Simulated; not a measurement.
Basis-set extrapolation for CH$_{7}$BOSi (`CB(O)[SiH3]`) (PBE0-D4/def2-TZVP geometry, frozen core). Multiplicity 1, RHF reference.

```tsv
	def2-TZVPP	def2-QZVPP
HF	-430.537123	-430.552817
MP2 correlation	-0.647500	-0.693783
CCSD(T) correlation	-0.720187	not run
```

Energies in hartree. Use E(X) = E(∞) + A·exp(−7.88·√X) for Hartree–Fock and E(X) = E(∞) + B·X^(−2.97) for correlation, with X = 3 and 4, and add CCSD(T) minus MP2 of the smaller set to the MP2 limit.

Problem. What is the CCSD(T) energy at the basis-set limit?

Solution. HF limit: -430.552817 + (-0.015694) × 0.13774 = -430.55498. MP2 limit: -0.693783 + (-0.046283) × 0.74074 = -0.72807. Higher-order term: -0.720187 − (-0.647500) = -0.07269. Total: -431.35574 hartree, 258.4 kJ/mol below CCSD(T)/def2-TZVPP.

Wall-clock time of a run on this molecule: CCSD(T)/def2-TZVPP single point, 4.9 min. It ran on 2 threads of Intel Xeon Platinum 8259CL. Shared host; development build.
